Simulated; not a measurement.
Li2+, configuration 1s0.75 2p0.25 (fractional occupations, a model configuration). All-electron calculation, scalar-relativistic Kohn-Sham, exchange-only PBE, spin-unpolarised, spherical densities, finite nucleus; Fermi nuclear charge, rms radius 2.444 fm; without spin polarisation the odd electron is poorly described. Program: a radial shooting solver on a logarithmic mesh with Libxc functionals.

Normalised radial functions P(r) = r R(r), r in bohr:

r,2p
0.01848,0.0008
0.02465,0.0015
0.03314,0.0026
0.0442,0.0046
0.05895,0.0079
0.07925,0.0139
0.1057,0.0238
0.141,0.0401
0.1895,0.0673
0.2528,0.1091
0.3372,0.1715
0.4533,0.2623
0.6046,0.3772
0.8064,0.5087
1.084,0.6337
1.446,0.6994
1.929,0.6644
2.593,0.5156
3.459,0.3099
4.613,0.1299
6.202,0.0320

2p: eigenvalue -19.544 eV, 0 radial nodes, <r> = 1.95 bohr, 90 % of the charge inside 3.15 bohr.

Cost: the calculation behind this took 0.03 s of wall time on one thread (processor not recorded).
